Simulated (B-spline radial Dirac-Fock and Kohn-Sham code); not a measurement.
## Radiative decay of the 3p3/2 hole in Cm⁵⁺

System: the Cm⁵⁺ ion, 1s2 2s2 2p6 3s2 3p6 3d10 4s2 4p6 4d10 4f14 5s2 5p6 5d10 5f5 6s2 6p6.

Input file task.json (cfg lists n, l and occupation; rrms is the nuclear radius in fm):

```json
{"items": [{
  "Z": 96,
  "q": 5,
  "cfg": [[1, 0, 2], [2, 0, 2], [2, 1, 6], [3, 0, 2], [3, 1, 6], [3, 2, 10], [4, 0, 2], [4, 1, 6], [4, 2, 10], [4, 3, 14], [5, 0, 2], [5, 1, 6], [5, 2, 10], [5, 3, 5], [6, 0, 2], [6, 1, 6]],
  "A": 247,
  "rrms": 5.8153,
  "do": ["binding", "quiet", "decay"],
  "holes": ["K", "L1", "L2", "L3", "M1", "M2", "M3", "M4", "M5", "N1", "N2", "N3", "N4", "N5", "N6", "N7"]
}]}
```

Command: `python xray_run.py task.json out`

Method: independent-particle rates on relativistic LDA orbitals of the hole state (multipoles up to L = 3, Coulomb Auger matrix elements, transition energies from Dirac-Fock). Computed with a radial atomic solver.

| line | multipole | energy (eV) | width (meV) | share (%) |
| --- | --- | --- | --- | --- |
| M3-M4 | E1 | 619.9 | 0.176 | 0.0967 |
| M3-M5 | E1 | 834.8 | 4.15 | 2.28 |
| M3-N1 | E1 | 3155.6 | 28.2 | 15.5 |
| M3-N2 | E2 | 3338.2 | 0.101 | 0.0557 |
| M3-N3 | E2 | 3633.7 | 0.0860 | 0.0472 |
| M3-N4 | E1 | 3922.9 | 13.2 | 7.27 |
| M3-N5 | E1 | 3976.5 | 98.3 | 54.0 |
| M3-N6 | E2 | 4359.0 | 0.264 | 0.145 |
| M3-N7 | E2 | 4373.0 | 1.57 | 0.862 |
| M3-O1 | E1 | 4458.6 | 7.43 | 4.08 |
| M3-O4 | E1 | 4720.9 | 3.09 | 1.70 |
| M3-O5 | E1 | 4732.0 | 23.6 | 13.0 |
| M3-P1 | E1 | 4799.8 | 1.68 | 0.923 |
| M3-O7 | E2 | 4852.3 | 0.0551 | 0.0303 |

The listed lines hold 100.0 % of the radiative rate. The radiative width is 0.182 eV in the length form and 0.181 eV in the velocity form; the two differ because the transition energies are not eigenvalue differences of the potential that gave the orbitals.
